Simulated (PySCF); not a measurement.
CH₇FSSi₂.
Structure used (PBE0-D3(BJ)/def2-SVP), in Å, numbered top down from 1:
```
atom  x, y, z in Å
F1     2.609   -1.397    1.089
Si2    2.314   -0.290   -0.067
S3     1.029    1.224    0.671
C4    -0.485    0.234    1.006
Si5   -1.615    0.150   -0.510
H6     3.579    0.397   -0.433
H7     1.711   -1.048   -1.194
H8    -1.000    0.750    1.831
H9    -0.212   -0.762    1.388
H10   -1.990    1.536   -0.915
H11   -0.902   -0.520   -1.637
H12   -2.851   -0.626   -0.181
```

Jobs on this species (12 atoms, 66 electrons) with PySCF (density fitting). Hardware of each: an Arm Neoverse V1 with one thread, shared host. Other jobs ran on the host; a repeat could differ by tens of per cent or more. Peak memory is the resident size of the whole Python process, interpreter and libraries included.

| level and settings | work | basis functions | SCF cycles | wall time | peak memory |
| --- | --- | --- | --- | --- | --- |
| delta-SCF UKS PBE, pcX-2 on the ionised atom, pcseg-1 elsewhere, spin-free X2C | ΔSCF core ionisation, 8 holes | 159 | ? | ? | ? |
| delta-SCF UKS B3LYP, pcX-2 on the ionised atom, pcseg-1 elsewhere, spin-free X2C | ΔSCF core ionisation, 8 holes | 159 | ? | ? | ? |
| delta-SCF UKS SCAN, pcX-1 on the ionised atom, pcseg-1 elsewhere, spin-free X2C | ΔSCF core ionisation, 8 holes | 139 | 114 | 34 s | 0.54 GiB |
| delta-SCF UKS SCAN, pcX-2 on the ionised atom, pcseg-1 elsewhere, spin-free X2C | ΔSCF core ionisation, 8 holes | 159 | 117 | 40 s | 0.62 GiB |
| PBE0-D3(BJ)/def2-SVP, grid level 1 | geometry optimisation from a GFN2-xTB start shaken at random | 117 | 54 | 41 s | 0.49 GiB |
| delta-SCF UKS PBE0, pcX-2 on the ionised atom, pcseg-1 elsewhere, spin-free X2C | ΔSCF core ionisation, 8 holes | 159 | 100 | 53 s | 0.70 GiB |
| delta-SCF UKS SCAN, def2-TZVP on the ionised atom, pcseg-1 elsewhere, spin-free X2C | ΔSCF core ionisation, 8 holes | 136 | 115 | 38 s | 0.54 GiB |
| delta-SCF UKS SCAN, pcX-2 on the ionised atom, pcseg-1 elsewhere, non-relativistic | ΔSCF core ionisation, 8 holes | 159 | 115 | 40 s | 0.60 GiB |
| delta-SCF UKS HF, pcX-2 on the ionised atom, pcseg-1 elsewhere, spin-free X2C | ΔSCF core ionisation, 8 holes | 159 | 99 | 35 s | 0.63 GiB |

**Question.** Fill in the missing figures.

**Answer.** 
- delta-SCF UKS PBE, pcX-2 on the ionised atom, pcseg-1 elsewhere, spin-free X2C; ΔSCF core ionisation, 8 holes: 27 s, 0.54 GiB, 115 SCF cycles
- delta-SCF UKS B3LYP, pcX-2 on the ionised atom, pcseg-1 elsewhere, spin-free X2C; ΔSCF core ionisation, 8 holes: 55 s, 0.69 GiB, 105 SCF cycles

**Question.** What do all jobs in the table cost together?

**Answer.** About 6.0 min; the longest takes about 15 % of that, and about 2 times as long as the shortest.
